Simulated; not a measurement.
Consider the redistribution: `[SiH3][SiH2]CS` + `C[CH2][GaH][NH2]` → `CC[SiH2]CS` + `[NH2][GaH][SiH3]`.

Calculated with an electronic-structure code (gas phase, PBE0-D4/def2-TZVP geometries, no zero-point term in ΔE). CCSD(T)/CBS is the MP2 limit (def2-TZVPP, def2-QZVPP) plus CCSD(T) − MP2 in def2-TZVPP, frozen cores. DFT in def2-TZVPP. For Ga outer-core shells are correlated without core-valence functions, which leaves a few kJ/mol of doubt a bond. Scalar relativity is left out up to krypton. One conformer a species, not always the lowest.

```csv
level,ΔE (kcal/mol)
PBE,-6.9
MP2/CBS(def2),-7.1
```

(1) What does CCSD(T)/CBS give? (Best estimate.)

Largest T1 diagnostic among the species: 0.015.

## Answers

(1) The program gave: -7.1 kcal/mol. The listed levels differ from it by 0.2, 0.0 kcal/mol.

CCSD(T)/CBS has its own doubt, a few kJ/mol and more with outer-core shells, so smaller differences from it don't rank the levels.

Wall times of runs on species here: PBE0-D4/def2-TZVP vibrational analysis (2 runs), 1.8 to 2.8 min each. They ran on 2 to 4 threads of Arm Neoverse V1 or Arm Neoverse V2. Shared hosts; development build.
